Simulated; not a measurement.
A geometry relaxed with B3LYP-D3(BJ)/def2-TZVP run with an electronic-structure code, charge 1, multiplicity 1:

```xyz
3

O      1.1428    -0.2144     0.0000
S     -0.0569     0.5771     0.0000
H     -1.0859    -0.3627     0.0000
```

Problem. Write the SMILES and the bond lengths and angles.

Solution. `O=[SH+]` (the short S–O bond is a double bond; `[O+]S` is a minor resonance form of the same cation)
Bonds (Å): O1–S2 1.437, S2–H3 1.394. Bond angles (°): O1–S2–H3 104.2.
